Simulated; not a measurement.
Gas-phase electronic energies from the program, PBE0-D4/def2-TZVP geometries. CBS: MP2 limit from def2 TZ/QZ plus the TZ coupled-cluster correction, frozen cores. This one scheme is used for every species. DFT in def2-TZVPP. B3LYP here is the variant with VWN-RPA as its local correlation; programs differ in this. One conformer a species, not always the lowest.

Consider the formal hydrolysis of the Si–C bond: `F[SiH2]C(F)[SiH3]` + H₂O → `O[SiH2]F` + `FC[SiH3]`.

`F[SiH2]C(F)[SiH3]`:

Z-matrix (Å, degrees):
```
Si
C 1 1.885
F 1 1.601 2 107.6
H 1 1.481 2 110.5 3 -118.3
H 1 1.482 2 110.5 3 118.5
Si 2 1.896 1 116.0 3 62.5
F 2 1.411 1 105.9 3 -176.2
H 2 1.098 1 109.2 3 -60.6
H 6 1.485 2 109.5 1 56.2
H 6 1.486 2 107.8 1 -63.3
H 6 1.484 2 109.7 1 176.7
```

H₂O:

```xyz
3

O     0.178    0.149   -0.312
H    -0.553   -0.473   -0.298
H     0.375    0.323    0.611
```

`O[SiH2]F`:

Z-matrix (Å, degrees):
```
Si
F 1 1.596
O 1 1.630 2 111.0
H 1 1.482 2 106.0 3 121.4
H 1 1.474 2 108.2 3 -116.3
H 3 0.958 1 119.1 2 71.8
```

`FC[SiH3]`:

Z-matrix (Å, degrees):
```
C
Si 1 1.895
F 1 1.391 2 110.4
H 1 1.095 2 111.2 3 120.0
H 1 1.095 2 111.2 3 -120.0
H 2 1.484 1 110.0 3 60.5
H 2 1.484 1 110.0 3 -60.5
H 2 1.488 1 107.8 3 180.0
```

```tsv
level	ΔE (kJ/mol)	difference from CCSD(T)/CBS
B3LYP-D4	-121.4	-1.5
ωB97X-V	-121.7	-1.8
ωB97M-V	-121.3	-1.4
r2SCAN	-123.9	-4.0
HF/def2-TZVPP	-145.9	-26.0
MP2/def2-TZVPP	-125.7	-5.8
HF/def2-QZVPP	-146.8	-26.9
MP2/def2-QZVPP	-124.2	-4.3
MP2/CBS(def2)	-122.5	-2.6
CCSD/CBS(def2)	-123.1	-3.2
CCSD(T)/CBS	-119.9	0
```

Largest T1 diagnostic among the species: 0.012.

The D4 term adds +9.0 kJ/mol with B3LYP and +5.1 kJ/mol with PBE0; it sums over pairs of atoms, weighted by their polarisabilities, and B3LYP, whose exchange is more repulsive, gets the larger term. From PBE to PBE0 (25 % exact exchange), in def2-TZVPP and without D4, ΔE moves by −4.6 kJ/mol. In def2-TZVPP, CCSD(T) changes the Hartree–Fock value by +22.8 kJ/mol (the triples alone add +3.2 kJ/mol) and MP2 changes it by +20.2 kJ/mol.

CCSD(T)/CBS has its own doubt, a few kJ/mol and more with outer-core shells, so smaller differences from it don't rank the levels.

Wall times of runs on species here (3 to 11 atoms): CCSD(T)/def2-QZVPP single point, 1.4 s on 2 threads; B3LYP-D4/def2-TZVPP single point (4 runs), 0.25 to 5.5 s each on 2 to 4 threads; wB97X-V/def2-TZVPP single point (4 runs), 0.5 to 8.5 s each on 2 to 4 threads; wB97M-V/def2-TZVPP single point (4 runs), 0.55 to 14 s each on 2 to 4 threads; PBE0-D4/def2-TZVP relaxation (4 runs), 0.8 to 26 s each on 2 to 4 threads; PBE0-D4/def2-TZVP vibrational analysis (3 runs), 0.8 to 55 s each on 2 threads. They ran on Arm Neoverse V1 or Arm Neoverse V2 (where recorded). Some hosts were shared, so the times are rough. The program was a development build.
